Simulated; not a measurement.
Reactions of `[OH][Ti]([OH])([OH])[Cl]`.

Calculated with an electronic-structure code (gas phase, PBE0-D4/def2-TZVP geometries, no zero-point term in ΔE). CCSD(T)/CBS is the MP2 limit (def2-TZVPP, def2-QZVPP) plus CCSD(T) − MP2 in def2-TZVPP, frozen cores. This one scheme is used for every species. Elements past krypton have def2 core potentials. For I, Ti, W, Zr outer-core shells are correlated without core-valence functions, which leaves a few kJ/mol of doubt a bond. Scalar relativity is left out up to krypton. One conformer a species, not always the lowest.

(1) Order these by ΔE at CCSD(T)/CBS, lowest first. (An estimate is asked.)
A. `[OH][Ti]([OH])([OH])[Cl]` + `[CH3][Zr]([OH])([OH])[OH]` → `[CH3][Ti]([OH])([OH])[OH]` + `[OH][Zr]([OH])([OH])[Cl]`
B. `[OH][Ti]([OH])([OH])[Cl]` + NH₃ → `[NH2][Ti]([OH])([OH])[Cl]` + H₂O
C. `[OH][Ti]([OH])([OH])[Cl]` + `CC=C=CN` → `[NH2][Ti]([OH])([OH])[OH]` + `CC=C=CCl`
D. `[OH][Ti]([OH])([OH])[Cl]` + HI → `[OH][Ti]([OH])([OH])[I]` + HCl
E. `[OH][Ti]([OH])([OH])[Cl]` + `C#[C][Al]([NH2])[NH2]` → `C#[C][Ti]([OH])([OH])[OH]` + `[NH2][Al]([NH2])[Cl]`
F. `[OH][Ti]([OH])([OH])[Cl]` + `[OH][W]([F])(=[S])=[S]` → `[OH][Ti]([OH])([OH])[F]` + `[OH][W](=[S])(=[S])[Cl]`
G. `[OH][Ti]([OH])([OH])[Cl]` + H₂S → `[OH][Ti]([OH])([OH])[SH]` + HCl
H. `[OH][Ti]([OH])([OH])[Cl]` + `O[SiH](O)C[SiH](Cl)Cl` → `[OH][Ti]([OH])([Cl])[Cl]` + `O[SiH](O)C[SiH](O)Cl`

Largest T1 diagnostic: 0.025, for `[OH][Ti]([OH])([OH])[SH]`.

## Answers

(1) H (-0.50 eV), A (-0.33 eV), F (-0.24 eV), D (+0.02 eV), E (+0.22 eV), B (+0.49 eV), G (+0.62 eV), C (+0.97 eV).

Wall times of runs on species here (2 to 14 atoms): PBE0-D4/def2-TZVPP single point (24 runs), 0.2 to 13 s each on 2 to 8 threads, plus one NVIDIA H100 GPU for 3 of the runs; CCSD(T)/def2-TZVPP single point (24 runs), 0.25 s to 9.6 min each on 2 to 8 threads, plus one NVIDIA H100 GPU for 4 of the runs. They ran on various AMD EPYC and Arm Neoverse processors (where recorded). Some hosts and some GPUs were shared, and the program was a development build.
